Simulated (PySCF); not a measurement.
# Finite-field polarisability of Os²⁺ (osmium, charge +2)

[Xe] 4f14 5d6, high-spin 5D determinant. Calculation: PySCF 2.14, in aug-cc-pVDZ-PP with ECP60MDF (5s5p4d2f, 54 functions); scalar relativity through the core potential. Frozen: 5s2 5p6. Energy changes in a uniform field (μhartree):

| axis | F (au) | HF | MP2 | CCSD | CCSD(T) |
| --- | --- | --- | --- | --- | --- |
| x | 0.0044 | -101.277 | -104.835 | -106.805 | -107.829 |
| x | 0.0088 | -405.204 | -419.448 | -427.334 | -431.435 |
| z | 0.0045 | -98.952 | -100.273 | -102.561 | -103.491 |
| z | 0.009 | -395.955 | -401.243 | -410.412 | -414.141 |

By symmetry the remaining axis equals x.

Task: Derive α along x at CCSD(T) from the two fields.

Result: With ΔE = −αF²/2 − γF⁴/24, α = −(16 ΔE(F) − ΔE(2F))/(6F²) = 11.14 bohr³.

Task: And the mean polarisability at each level?

Result: The components xx, yy, zz at CCSD(T) are 11.14, 11.14, 10.22, the third axis being equal by symmetry to one of the two computed. Means: HF 10.23, MP2 10.52, CCSD 10.73, CCSD(T) 10.83 bohr³.

Spin-orbit coupling, absent here, splits the open shell strongly.

A double-zeta set is small for polarisabilities.
